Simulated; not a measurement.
Molecular dynamics of C₂H₁₂O₂Si₃

input.yaml

```yaml
crystal:
  periodic: [false, false, false]
  atoms:
    - { symbol: Si, position_ang: [-0.195851, 0.167809, 0.207057] }
    - { symbol: C, position_ang: [0.096872, 0.421682, 2.074869] }
    - { symbol: H, position_ang: [-0.844368, 0.688195, 2.584166] }
    - { symbol: H, position_ang: [0.489918, -0.502712, 2.530706] }
    - { symbol: H, position_ang: [0.830955, 1.227903, 2.239629] }
    - { symbol: O, position_ang: [1.315889, -0.237216, -0.51965] }
    - { symbol: Si, position_ang: [2.382365, -1.53481, -0.915725] }
    - { symbol: H, position_ang: [1.943439, -2.23025, -2.19222] }
    - { symbol: H, position_ang: [3.768356, -0.959077, -1.11171] }
    - { symbol: H, position_ang: [2.422904, -2.572677, 0.198766] }
    - { symbol: C, position_ang: [-0.890029, 1.680422, -0.700758] }
    - { symbol: H, position_ang: [-1.860875, 1.975365, -0.270292] }
    - { symbol: H, position_ang: [-0.188771, 2.52719, -0.621998] }
    - { symbol: H, position_ang: [-1.035208, 1.440586, -1.765927] }
    - { symbol: O, position_ang: [-1.311252, -1.130616, -0.013538] }
    - { symbol: Si, position_ang: [-1.641214, -2.7945, 0.30168] }
    - { symbol: H, position_ang: [-1.330984, -3.15279, 1.748494] }
    - { symbol: H, position_ang: [-3.10813, -3.044135, 0.031581] }
    - { symbol: H, position_ang: [-0.806016, -3.688068, -0.598231] }
basis:
  gaussian: { orbitals: "6-31G" }
hamiltonian:
  xc: revpbe
  dispersion: d4
md:
  timestep: 2.5
  n_steps: 40
  ensemble: nve_milne
  temperature: 200.0
  initial_velocities: maxwell_boltzmann
  seed: 165512
```

Run as:

```bash
$ dft run input.yaml --threads 2 --pin off --max-ram 3072MiB --backend cpu --events-out ev --progress --plain --runs-dir out
```

It starts from a relaxed structure.

Output, in part (step lines, the closing report, with atoms numbered from 0):

```
md step     0: t =     0.00 fs  T =   200.0 K  F+E_penalty+E_count = -29989.12345006 eV  E_kin = 0.439484 eV  conserved = -29988.68396607 eV  (26 SCF iters)
[... lines left out ...]
Total energy: -29970.69664224 eV, -1101.4027867347 hartree
Atom 0 at    -0.321224     0.232292    -0.049986 Å, force    -0.697508     1.939439     2.639216 eV/Å
Atom 1 at     1.230750    -0.305955     1.214416 Å, force    -1.085471     1.058277    -0.181647 eV/Å
Atom 2 at    -4.703304    -3.533967    11.130602 Å, force     0.000241     0.000517    -0.002277 eV/Å
Atom 3 at     7.582452   -11.688384     6.468381 Å, force    -0.000483     0.000842    -0.001233 eV/Å
Atom 4 at    -9.091036    19.622772     6.059710 Å, force     0.000199    -0.000378    -0.000329 eV/Å
Atom 5 at     1.213575    -0.236890    -0.631835 Å, force     1.579808     0.065831    -1.235588 eV/Å
Atom 6 at     2.353505    -1.535654    -0.787108 Å, force     2.034860    -0.559865     0.120411 eV/Å
Atom 7 at     2.468462    -1.893861    -2.226141 Å, force    -0.082479     0.006153    -0.501721 eV/Å
Atom 8 at     3.708276    -1.079146    -0.215932 Å, force    -0.510307     0.023175    -0.352263 eV/Å
Atom 9 at     1.918331    -2.692052     0.011002 Å, force    -0.356877    -0.545885     0.190103 eV/Å
Atom 10 at    -1.016537     1.853623    -0.879927 Å, force     2.129502    -1.964621    -2.386799 eV/Å
Atom 11 at    -1.870190     2.294953    -0.486328 Å, force    -2.150015     0.378934     1.109965 eV/Å
Atom 12 at    -0.290991     2.658339    -0.996169 Å, force     0.745346     0.020698     0.352493 eV/Å
Atom 13 at    -1.179257     1.498025    -1.948761 Å, force    -0.347102     0.402535     0.774395 eV/Å
Atom 14 at    -1.298445    -1.099803    -0.040685 Å, force    -1.123732    -1.120949    -0.469706 eV/Å
Atom 15 at    -1.615538    -2.776366     0.368961 Å, force    -0.738739     0.089168    -1.289203 eV/Å
Atom 16 at    -1.786910    -2.877252     1.832235 Å, force     0.090908    -0.120844     0.596229 eV/Å
Atom 17 at    -2.981077    -3.114005    -0.334676 Å, force     0.787508     0.110536     0.375527 eV/Å
Atom 18 at    -0.494509    -3.652029    -0.218051 Å, force    -0.275659     0.216437     0.262428 eV/Å
Dipole moment:     0.462824    -0.575528    -2.769893 e Å
```

The steps, from the saved trajectory:

```
time (fs)   T (K)  potential energy less start (eV)  conserved less start (meV/atom)
        0     200                             0.000                             0.00
      2.5     128                             0.232                             3.84
        5     142                             0.231                             5.47
      7.5     102                             0.228                             0.60
       10     101                             0.275                             3.00
     12.5     164                             0.465                            20.35
       15     318                             0.366                            32.88
     17.5     222                             0.321                            19.38
       20     351                             1.083                            74.48
     22.5     760                             0.459                            88.90
       25     413                             0.305                            40.74
     27.5     334                             1.057                            71.08
       30     681                             0.954                           105.77
     32.5     959                             1.055                           143.28
       35     660                             0.414                            75.06
     37.5     343                             0.710                            53.85
       40     442                             0.353                            46.55
     42.5     237                             1.995                           109.24
       45    8873                             4.349                          1231.97
     47.5     536                             4.948                           299.28
       50    2993                             6.294                           654.27
     52.5    3824                             6.594                           766.15
       55     482                             6.859                           393.68
     57.5    2962                             7.370                           707.27
       60    4136                             7.418                           845.59
     62.5     764                             7.381                           453.69
       65    2747                             7.015                           663.79
     67.5    3475                             7.372                           766.82
       70    1093                             7.728                           510.03
     72.5    3142                             7.153                           716.76
       75    3753                             7.846                           823.90
     77.5     887                             6.930                           444.20
       80    2615                            10.639                           839.23
     82.5   28460                            13.326                          3969.75
       85    1246                            13.206                           816.00
     87.5   13646                            14.726                          2330.18
       90   18639                            13.802                          2858.98
     92.5   12261                            31.879                          3072.78
       95  482908                            19.949                         56876.93
     97.5   55000                            18.852                          7330.00
      100  302713                            18.427                         35956.55
```

The run went to its last step. The conserved energy changed by up to 57000 meV per atom, so the integration failed: the time step of 2.5 fs is too long for the fastest motions that this run met, and the later frames carry no physical meaning.

Parted: C2–H3 1.10 → 12.00 Å, C2–H4 1.10 → 14.05 Å, C2–H5 1.10 → 22.96 Å. It ends as C2H9O2Si3 + H + H + H. Pairs count as bonded within 1.25 times the sum of covalent radii (0.12 Å more for H–H).

Last frame:

```xyz
19
Properties=species:S:1:pos:R:3
Si -0.321 0.232 -0.050
C 1.231 -0.306 1.214
H -4.703 -3.534 11.131
H 7.582 -11.688 6.468
H -9.091 19.623 6.060
O 1.214 -0.237 -0.632
Si 2.353 -1.536 -0.787
H 2.469 -1.894 -2.226
H 3.708 -1.079 -0.216
H 1.918 -2.692 0.011
C -1.016 1.854 -0.880
H -1.870 2.295 -0.486
H -0.291 2.658 -0.996
H -1.179 1.498 -1.949
O -1.298 -1.100 -0.041
Si -1.615 -2.776 0.369
H -1.787 -2.877 1.832
H -2.981 -3.114 -0.335
H -0.494 -3.652 -0.218
```

Run time: 9.3 min on 2 threads of Intel(R) Xeon(R) Processor @ 2.70GHz (shared host), peak memory 0.21 GiB.
